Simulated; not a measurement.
Al(py)Cl3 (C5H5AlCl3N). Charge 0, multiplicity 1. Geometry PBE-D4/def2-SVP.

```xyz
15

Al   -2.4014    0.7065    0.4795
N    -0.5014    0.1909    0.0623
C     0.5258    0.7841    0.7132
C     1.8490    0.3829    0.5143
C     2.1137   -0.6585   -0.3870
C     1.0439   -1.2601   -1.0659
C    -0.2536   -0.8064   -0.8182
H     0.2451    1.6049    1.3918
H     2.6571    0.8882    1.0610
H     3.1464   -0.9958   -0.5626
H     1.2062   -2.0731   -1.7872
H    -1.1375   -1.2184   -1.3296
Cl   -2.1897    2.7491    1.0809
Cl   -2.9287   -0.6473    2.0395
Cl   -3.3752    0.3530   -1.3921
```

B3LYP takes the VWN-RPA correlation.

Problem. Estimate the orbital energies around the gap (eV) with r2SCAN-D4/def2-TZVP, B3LYP-D4/def2-TZVP, PBE0-D4/def2-SVP, r2SCAN0-D4/def2-TZVP, ωB97X-V/def2-TZVP.

Solution. 
| orbital | r2SCAN-D4/def2-TZVP | B3LYP-D4/def2-TZVP | PBE0-D4/def2-SVP | r2SCAN0-D4/def2-TZVP | ωB97X-V/def2-TZVP |
| --- | --- | --- | --- | --- | --- |
| HOMO−9 | -9.28 | -9.95 | -10.23 | -10.49 | -12.71 |
| HOMO−8 | -9.09 | -9.81 | -10.02 | -10.41 | -12.62 |
| HOMO−7 | -8.82 | -9.49 | -9.73 | -9.98 | -12.10 |
| HOMO−6 | -8.26 | -8.85 | -9.12 | -9.27 | -11.46 |
| HOMO−5 | -7.92 | -8.66 | -8.83 | -9.23 | -11.45 |
| HOMO−4 | -7.80 | -8.54 | -8.68 | -9.10 | -11.32 |
| HOMO−3 | -7.80 | -8.52 | -8.68 | -9.04 | -11.17 |
| HOMO−2 | -7.61 | -8.33 | -8.48 | -8.89 | -11.07 |
| HOMO−1 | -7.48 | -8.20 | -8.32 | -8.75 | -10.94 |
| HOMO | -7.22 | -7.95 | -8.06 | -8.50 | -10.67 |
| LUMO | -3.42 | -2.83 | -2.62 | -2.60 | -0.55 |
| LUMO+1 | -2.67 | -2.09 | -1.86 | -1.80 | 0.25 |
| LUMO+2 | 0.25 | 0.20 | 0.82 | 0.91 | 2.47 |
| LUMO+3 | 0.72 | 0.70 | 1.35 | 1.37 | 2.96 |
| LUMO+4 | 1.10 | 1.18 | 2.08 | 2.19 | 3.42 |
| LUMO+5 | 1.60 | 1.55 | 2.18 | 2.20 | 3.77 |

Time and hardware: 5 timed runs behind this (inputs of 15 atoms) needed 3.4 to 7 s of wall time each (median 6 s), on 2 threads of AMD EPYC 7R13, plus one NVIDIA H100 GPU for 4 of the runs. For example: B3LYP-D4/def2-TZVP single point, 3.4 s on one NVIDIA H100 GPU, with 2 threads; wB97X-V/def2-TZVP single point, 7 s on one NVIDIA H100 GPU, with 2 threads. The times give a sense of scale, and aren't a controlled comparison. The hosts and some GPUs were shared, so the times are rough. The program was a development build.
